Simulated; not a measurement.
ClH4N2STa, SMILES `[NH2][Ta]([NH2])(=[S])[Cl]`. Total charge 0; spin multiplicity 1. Ta: def2 effective core potential.

```xyz
9

N     0.4089    1.4668    0.7336
Ta    0.2932   -0.0166   -0.5440
N    -0.8873   -1.4333    0.1232
S    -0.5678    0.7519   -2.3667
Cl    2.4119   -0.8992   -0.8497
H     0.6676    1.3673    1.7060
H     0.1691    2.4259    0.5305
H    -0.7871   -1.8878    1.0208
H    -1.7086   -1.7751   -0.3537
```

**Question.** What are the harmonic wavenumbers in cm⁻¹ at PBE0-D4/def2-TZVP (finite differences of forces, unscaled)? (Estimate.)

**Answer.** The program gave: 120, 138, 171, 172, 196, 210, 361, 396, 487, 514, 530, 567, 618, 685, 699, 1540, 1545, 3566, 3570, 3666, 3666.

**Question.** Is this a minimum?

**Answer.** Yes, all 21 modes are real.

**Question.** Give the ideal-gas thermochemistry at 298.15 K and 1 bar (rigid rotor, harmonic oscillator; point group Cs, symmetry number 1).

**Answer.** Zero-point energy 140.1 kJ/mol; H(298) − E = 164.6 kJ/mol; entropy 385.0 J/(mol·K), of which translation 179.2, rotation 119.9, vibration 86.0; G(298) − E = 49.8 kJ/mol.

**Question.** And at 400, 500, 600, 800 and 1000 K?

**Answer.** 
```
T (K)  H − E (kJ/mol)  S (J/mol/K)  G − E (kJ/mol)
  400           178.1        423.8             8.5
  500           192.4        455.8           -35.5
  600           207.5        483.2           -82.5
  800           239.2        528.8          -183.8
 1000           272.5        566.0          -293.4
```

**Question.** Rotational constants (cm⁻¹)?

**Answer.** 0.07407, 0.05092, 0.04475.

Wall times of runs on this molecule (9 atoms): PBE0-D4/def2-TZVP relaxation, 19 s; PBE0-D4/def2-TZVP vibrational analysis, 83 s. They ran on 4 threads (processor not recorded). The program was a development build.
